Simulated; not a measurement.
Reactions of H4NO3V, SMILES `[NH]=[V]([OH])([OH])[OH]`.

Program: an electronic-structure code. Geometries: PBE0-D4/def2-TZVP. ΔE: electronic, gas phase. CBS: MP2 limit from def2 TZ/QZ plus the TZ coupled-cluster correction, frozen cores. This one scheme is used for every species. For V outer-core shells are correlated without core-valence functions, which leaves a few kJ/mol of doubt a bond. Scalar relativity is left out up to krypton. One conformer a species, not always the lowest.

Problem. Order these by ΔE at CCSD(T)/CBS, lowest first. (Best estimate.)
A. `[NH]=[V]([OH])([OH])[OH]` + NH₃ → `[NH]=[V]([NH2])([OH])[OH]` + H₂O
B. `[NH]=[V]([OH])([OH])[OH]` → `[NH2][V](=[O])([OH])[OH]`
C. `[NH]=[V]([OH])([OH])[OH]` + `C[Si](O)(F)F` → `[NH]=[V]([OH])([OH])[F]` + `C[Si](O)(O)F`

Solution. B (-0.44 eV), C (+0.04 eV), A (+0.27 eV).

Largest T1 diagnostic: 0.033, for `[NH2][V](=[O])([OH])[OH]`, so its coupled-cluster energy is less sure.

Wall-clock times of runs on species here: PBE0-D4/def2-TZVP vibrational analysis (7 runs), 0.8 s to 7.5 min each. They ran on 2 to 4 threads of various AMD EPYC, Arm Neoverse and Intel Xeon processors (where recorded), plus one NVIDIA H100 GPU for one of the runs. Some shared hosts and GPUs; development build.
